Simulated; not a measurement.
Consider the formal exchange of groups at the Si–C bond: `O=C[SiH2]F` + `CCN` → `NCC[SiH2]F` + `C=O`.

Calculated with an electronic-structure code (gas phase, PBE0-D4/def2-TZVP geometries, no zero-point term in ΔE). CBS: MP2 limit from def2 TZ/QZ plus the TZ coupled-cluster correction, frozen cores. This one scheme is used for every species. DFT in def2-TZVPP. HSE06 is defined as in plane-wave codes. One conformer a species, not always the lowest.

CCSD(T)/CBS gives -20.5 kJ/mol.

Another level gave -19.1 kJ/mol. Which?
A. HSE06-D4/def2-TZVPP
B. revPBE/def2-TZVPP
C. PBE-D4/def2-TZVPP
D. MP2/def2-TZVPP

A. HSE06-D4 -19.1, revPBE -9.5, MP2/def2-TZVPP -23.9, PBE-D4 -14.6 kJ/mol.

Largest T1 diagnostic among the species: 0.015.

Leaving LDA and LC-ωPBE aside and taking each functional with its dispersion term where it has one, the values, not all of them listed here, spread over 9.3 kJ/mol, from PBE-QIDH to BLYP-D4. LDA lies −5.0 kJ/mol from PBE without D4. From PBE to PBE0 (25 % exact exchange), in def2-TZVPP and without D4, ΔE moves by −5.0 kJ/mol. The D4 term adds −4.5 kJ/mol with B3LYP and −2.7 kJ/mol with PBE0; it sums over pairs of atoms, weighted by their polarisabilities, and B3LYP, whose exchange is more repulsive, gets the larger term.

B3LYP here is the variant with VWN-RPA as its local correlation; programs differ in this.

CCSD(T)/CBS has its own doubt, a few kJ/mol and more with outer-core shells, so smaller differences from it don't rank the levels.

Wall-clock times of runs on species here (4 to 13 atoms): HSE06-D4/def2-TZVPP single point, 0.45 s on 2 threads; PBE0-D4/def2-TZVP vibrational analysis (4 runs), 4 s to 2.9 min each on 2 to 4 threads. They ran on AMD EPYC 7B13 or Arm Neoverse V2 (where recorded). Some hosts were shared, so the times are rough. The program was a development build.
